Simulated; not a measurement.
Reaction (substitution at a C–C bond): `C#CC1(C#C)CC1` + `[OH][SbH2]` → `C#C[O][SbH2]` + `C#CC1CC1`

Computed with an electronic-structure code on PBE0-D4/def2-TZVP structures; ΔE is electronic, products minus reactants. CCSD(T)/CBS is the MP2 limit (def2-TZVPP, def2-QZVPP) plus CCSD(T) − MP2 in def2-TZVPP, frozen cores. Functionals use def2-TZVPP. def2 core potentials past Kr. For Sb outer-core shells are correlated without core-valence functions, which leaves a few kJ/mol of doubt a bond.

```json
{"level": "PBE-D4", "ΔE (kJ/mol)": "36.2"}
{"level": "ωB97M-V", "ΔE (kJ/mol)": "43.3"}
{"level": "RPA@PBE/def2-TZVPP", "ΔE (kJ/mol)": "50.5"}
{"level": "HF/def2-TZVPP", "ΔE (kJ/mol)": "35.8"}
```

Question: What does CCSD(T)/CBS give? (Best estimate.)

Answer: the program gave: +55.3 kJ/mol. The listed levels differ from it by -19.1, -12.0, -4.8, -19.5 kJ/mol.

Largest T1 diagnostic among the species: 0.015.

In def2-TZVPP, CCSD(T) changes the Hartree–Fock value by +15.6 kJ/mol (the triples alone add +1.7 kJ/mol) and MP2 changes it by +23.4 kJ/mol. From BLYP to BHLYP (50 % exact exchange), in def2-TZVPP and without D4, ΔE moves by +4.5 kJ/mol. At CCSD(T), def2-SVP lies −18.9 kJ/mol from the extrapolated value and def2-TZVPP −3.9 kJ/mol.

CCSD(T)/CBS has its own doubt, a few kJ/mol and more with outer-core shells, so smaller differences from it don't rank the levels.

Wall times of runs on species here (5 to 13 atoms): PBE-D4/def2-TZVPP single point (4 runs), 1.2 to 5.5 s each; PBE0-D4/def2-TZVP vibrational analysis (4 runs), 27 s to 5 min each. They ran on 2 to 4 threads of various AMD EPYC, Arm Neoverse and Intel Xeon processors. The hosts were shared, so the times are rough. The program was a development build.
